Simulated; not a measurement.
Input:

```yaml
crystal:
  periodic: [false, false, false]
  atoms:
    - { symbol: Ge, position_ang: [-0.029232, -0.237549, 0.164112] }
    - { symbol: H, position_ang: [-0.204427, 0.079354, 1.656591] }
    - { symbol: O, position_ang: [1.654346, -0.267453, -0.28348] }
    - { symbol: H, position_ang: [1.829969, -0.889535, -0.991083] }
    - { symbol: F, position_ang: [-0.880093, 0.942308, -0.753724] }
    - { symbol: O, position_ang: [-0.649494, -1.787106, -0.361256] }
    - { symbol: H, position_ang: [-1.601265, -1.8713, -0.392317] }
    - { symbol: S, position_ang: [1.564935, 2.45901, 1.62343] }
    - { symbol: H, position_ang: [2.426935, 1.610389, 1.038873] }
    - { symbol: H, position_ang: [0.920927, 1.439083, 2.278752] }
basis:
  gaussian: { orbitals: def2-SVP }
hamiltonian:
  xc: { name: BHLYP }
  dispersion: d4
relax:
  f_tol: 0.03
  max_steps: 50
```

Launched with:

```bash
$ dft run input.yaml --threads 4 --pin off --max-ram 5120MiB --backend cpu --events-out ev --progress --plain --runs-dir out
```

Hardware: 4 threads of Arm Neoverse V2 (shared host).

Task: Roughly how long does this run take, and how much memory?

Result: 36 s, with a peak of 0.3 GiB, for 16 ionic steps.
